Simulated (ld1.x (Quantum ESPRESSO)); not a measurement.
Varying the TM potential for radium

Base potential:

* Element: radium
* Generator: ld1.x (Quantum ESPRESSO) 7.5
* Type: norm-conserving Troullier–Martins (Kleinman–Bylander form)
* Functional: PBE
* Relativity: scalar-relativistic
* Frozen core: [Rn]
* Valence charge: 2
* Reference configuration: 6d0 7s1 7p1
* Partial waves: 7s (bound): rc 4.20 bohr; 6d (bound, empty): rc 3.75 bohr; 7p (bound): rc 3.85 bohr
* Local potential: the p channel
* Core correction: Bessel-smoothed model core inside 3.55 bohr

Cutoffs, loose and tight: the cutoffs (Ry, on a coarse ladder) from which the occupation-weighted sum of valence levels, in a spherical-Bessel basis at the reference potential, stays within 10 and 1 mRy of its value at 400 Ry. They do not see the model core or the augmentation charge, which bear on the density cutoff. Test errors are all-electron minus pseudo excitation energies from the reference, over the configurations 6d0 7s2 7p0; 6d0 7s1 7p0; 6d0 7s1.5 7p0; 6d1 7s0 7p0; 6d0 7s0 7p2; 6d0.5 7s1.5 7p0; 6d1 7s1 7p0. A dash means not determined; rows that change the core or the reference have their own tests.

A true bound ghost makes a file unfit for plane-wave use even where its test errors are small: the radial tests pick states by their node count and pass the ghost by.

```tsv
change	outcome	cutoff, loose	cutoff, tight	bound ghosts	largest test error (meV)
base	generated	6 Ry	8 Ry	s	-41
wave 7s (bound): rc 4.20 bohr becomes 7s (bound): rc 3.90 bohr	generated	6 Ry	8 Ry	s	-41
wave 7s (bound): rc 4.20 bohr becomes 7s (bound): rc 4.26 bohr	generated	6 Ry	8 Ry	s	-41
wave 7s (bound): rc 4.20 bohr becomes 7s (bound): rc 4.68 bohr	generated	6 Ry	8 Ry	s	-40
wave 7s (bound): rc 4.20 bohr becomes 7s (bound): rc 5.26 bohr	generated	6 Ry	8 Ry	s	-38
wave 7s (bound): rc 4.20 bohr becomes 7s (bound): rc 5.82 bohr	generated	6 Ry	8 Ry	s	-35
wave 7s (bound): rc 4.20 bohr becomes 7s (bound): rc 6.28 bohr	generated	6 Ry	8 Ry	s	-43
```

Problem. What comes out with this change to the base: wave 7s (bound): rc 4.20 bohr becomes 7s (bound): rc 3.18 bohr?

Solution. outcome: generated; cutoff, loose: 6 Ry; cutoff, tight: 15 Ry; bound ghosts: s; largest test error (meV): -41.

Problem. What comes out with this change to the base: wave 7s (bound): rc 4.20 bohr becomes 7s (bound): rc 2.66 bohr?

Solution. outcome: generated; cutoff, loose: 25 Ry; cutoff, tight: 35 Ry; bound ghosts: s; largest test error (meV): -41.

Reading the sweep of the s radius (base included, trends over the rows without a ghost): Bound ghosts are found at 2.66, 3.18, 3.9, 4.2, 4.26, 4.68, 5.26, 5.82, 6.28 bohr. Every judged row has one, so this setting neither creates nor removes them.

Run times: 9 timed runs behind this took 2.1 to 3.2 s of wall time each (median 2.2 s), on one thread (processor not recorded).
